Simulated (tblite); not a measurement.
C₆H₃ClF (doublet state).
InChI=1S/C6H3ClF/c7-5-3-1-2-4-6(5)8/h1-2,4H

Calculated harmonic vibrations of the isolated species, GFN2-xTB (tblite), most abundant isotopes, no scaling. The method is semi-empirical: single wavenumbers can be off by several per cent or more. Open shells enter through the occupations alone, without spin polarisation, and single modes of such species can be off by tens of per cent.

Harmonic wavenumbers (cm⁻¹): 133.7, 190.2, 243.7, 344.0, 442.7, 457.1, 483.5, 516.7, 609.7, 658.9, 763.6, 776.5, 866.8, 889.6, 998.7, 1088.3, 1141.6, 1153.3, 1233.4, 1266.5, 1378.1, 1440.5, 1504.8, 1597.5, 3085.7, 3097.1, 3105.2.

A = 3057, B = 1545, C = 1026 MHz; mass 128.991 u (most abundant isotopes); point group Cs, symmetry number 1; spin multiplicity 2.

Question: What is the zero-point energy?

Answer: Half the sum of the wavenumbers: 14734 cm⁻¹ = 176.26 kJ/mol.

Question: Give the ideal-gas entropy at 500 K and 1 bar in the rigid-rotor, harmonic-oscillator model (classical rotation).

Answer: Translation 180.21, rotation 126.05, vibration 106.47, spin (R ln 2) 5.76: S = 418.5 J/(mol K).

Question: And Cp and H(500 K) − H(0)?

Answer: Cp = 158.45 J/(mol K), of which vibrations give 125.19 (their classical limit is 27 R = 224.5); H(500 K) − H(0) = 47.49 kJ/mol without the zero-point energy, 30.86 from vibrations.

Question: Which modes carry the vibrational entropy at 500 K?

Answer: 133.7 cm⁻¹: 16.31; 190.2 cm⁻¹: 13.43; 243.7 cm⁻¹: 11.43; 344.0 cm⁻¹: 8.73; 442.7 cm⁻¹: 6.84; 457.1 cm⁻¹: 6.61 J/(mol K); the other 21 give 43.11 together.

Question: Blend soft modes into free rotors: weight 1/[1 + (100 cm⁻¹/ν̃)⁴] for the oscillator and the rest for a rotor with moment μB/(μ + B), μ = h/(8π²ν), B = 10⁻⁴⁴ kg m². What vibrational entropy results?

Answer: 105.50 J/(mol K) in place of 106.47, which changes −T·S at 500 K by +0.48 kJ/mol.

Question: What must be added to the electronic energy to get the Gibbs energy at 500 K and 1 bar?

Answer: ZPE + [H(500 K) − H(0)] − T·S = 176.26 + 47.49 − 209.24 = 14.51 kJ/mol.

Question: How do the functions run with temperature in this model?

Answer: 
| T (K) | S (J/(mol K)) | Cp (J/(mol K)) | H − H(0) (kJ/mol) | G − H(0) (kJ/mol) | ln q(vib) |
| --- | --- | --- | --- | --- | --- |
| 150 | 289.9 | 65.7 | 6.81 | -36.67 | 0.69 |
| 250 | 330.7 | 96.8 | 14.94 | -67.74 | 1.83 |
| 298.15 | 349.0 | 111.0 | 19.95 | -84.11 | 2.47 |
| 400 | 385.4 | 137.6 | 32.65 | -121.53 | 3.91 |
| 600 | 448.9 | 174.7 | 64.18 | -205.14 | 6.86 |
| 900 | 526.2 | 205.5 | 121.73 | -351.87 | 11.14 |

q(vib) and H(0) count from the zero-point level.

Hindered rotation and anharmonicity are outside this model.

Cost: the GFN2-xTB harmonic vibrations run behind this (11 atoms in its input) needed 0.87 s (wall time) on one thread of Intel Xeon at 2.5 GHz. The host was shared, so the time is rough.
